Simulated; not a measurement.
Reactions of C₂H₆FInS, SMILES `FC[CH2][InH][SH]`.

Computed with an electronic-structure code on PBE0-D4/def2-TZVP structures; ΔE is electronic, products minus reactants. CCSD(T)/CBS is the MP2 limit (def2-TZVPP, def2-QZVPP) plus CCSD(T) − MP2 in def2-TZVPP, frozen cores. This one scheme is used for every species. def2 core potentials past Kr. For In outer-core shells are correlated without core-valence functions, which leaves a few kJ/mol of doubt a bond. Each species was taken in one conformer, which may not be the lowest. Close contacts that the SMILES don't draw, and that count in the energies: In···F 2.64 Å in `FC[CH2][InH][SH]`.

| reaction | HF/CBS(def2) (eV) | CCSD(T)/CBS(def2) (eV) |
| --- | --- | --- |
| `FC[CH2][InH][SH]` + `C=C=S` → `FCC=C=S` + `[CH3][InH][SH]` | -0.01 | 0.07 |
| `FC[CH2][InH][SH]` + `CNC` → `C[N](C)[InH][SH]` + `CCF` | -0.23 | -0.26 |
| `FC[CH2][InH][SH]` + H₂ → `C[CH2][InH][SH]` + H–F | -0.87 | -0.90 |
| `FC[CH2][InH][SH]` → `[CH]F` + `[CH3][InH][SH]` | 3.37 | 3.93 |
| `FC[CH2][InH][SH]` + H₂ → `[CH3][InH][SH]` + `CF` | -0.73 | -0.41 |
| `FC[CH2][InH][SH]` + H₂O → `[OH][InH][SH]` + `CCF` | -0.66 | -0.42 |

Largest T1 diagnostic: 0.018, for `[CH]F`.

Wall-clock times of runs on species here: PBE0-D4/def2-TZVP vibrational analysis (12 runs), 0.15 s to 3.7 min each. They ran on 2 to 4 threads of various AMD EPYC, Arm Neoverse and Intel Xeon processors (where recorded). Some shared hosts; development build.
